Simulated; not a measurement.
Reactions of CH$_{4}$F$_{2}$Ge, SMILES `F[CH](F)[GeH3]`.

Gas-phase electronic energies from the program, PBE0-D4/def2-TZVP geometries. CCSD(T)/CBS is the MP2 limit (def2-TZVPP, def2-QZVPP) plus CCSD(T) − MP2 in def2-TZVPP, frozen cores. This one scheme is used for every species. Double bonds are as drawn, so ΔE can hold a change between cis and trans. Functionals use def2-TZVPP. B3LYP here is the variant with VWN-RPA as its local correlation; programs differ in this. For Ge outer-core shells are correlated without core-valence functions, which leaves a few kJ/mol of doubt a bond. Scalar relativity is left out up to krypton. One conformer a species, not always the lowest.

```tsv
reaction	B3LYP-D4 (kcal/mol)	MP2/CBS(def2) (kcal/mol)
`F[CH](F)[GeH3]` + `C=C` → `C=CC(F)F` + GeH₄	-5.5	-5.8
`F[CH](F)[GeH3]` + `BN([SiH3])C=C` → `F[CH](F)[GeH2][SiH3]` + `BNC=C`	1.5	4.4
`F[CH](F)[GeH3]` + `N[SiH](F)F` → `F[SiH](F)[NH][GeH3]` + `FCF`	-11.4	-13.1
`F[CH](F)[GeH3]` + `C#CC` → `CC#CC(F)F` + GeH₄	-3.6	-2.9
`F[CH](F)[GeH3]` + `CC(C)(F)F` → `C[C](F)(F)[GeH3]` + `CC(F)F`	-1.0	-1.1
`F[CH](F)[GeH3]` + `N#CS[SiH3]` → `N#C[S][GeH3]` + `FC(F)[SiH3]`	-0.6	0.4
`F[CH](F)[GeH3]` + `C=C/C=C\F` → `F/C=[CH]/[GeH3]` + `C=CC(F)F`	-3.4	-6.2
`F[CH](F)[GeH3]` + CH₃OH → `C[O][GeH3]` + `FCF`	-14.8	-15.7
`F[CH](F)[GeH3]` + `CN(C)[SiH3]` → `C[N]([SiH3])[GeH3]` + `CC(F)F`	-23.4	-27.0
`F[CH](F)[GeH3]` + `COBC=O` → `O=C[BH][GeH3]` + `COC(F)F`	30.7	30.7
```

Task: Give the CCSD(T)/CBS values in the same order. (An estimate is asked.)

Result: The calculation gave: -5.7, 2.9, -12.2, -2.5, -0.9, 0.3, -6.1, -14.6, -25.8, 30.1 kcal/mol.

Largest T1 diagnostic: 0.018, for `O=C[BH][GeH3]`.

Wall times of runs on species here (5 to 13 atoms): PBE0-D4/def2-TZVPP single point (27 runs), 0.45 to 20 s each on 2 to 4 threads, plus one NVIDIA H100 GPU for one of the runs; PBE0-D4/def2-TZVP vibrational analysis (22 runs), 7 s to 9.5 min each on 2 to 4 threads, plus one NVIDIA H100 GPU for 2 of the runs. They ran on various AMD EPYC, Arm Neoverse and Intel Xeon processors (where recorded). Some hosts and some GPUs were shared, and the program was a development build.
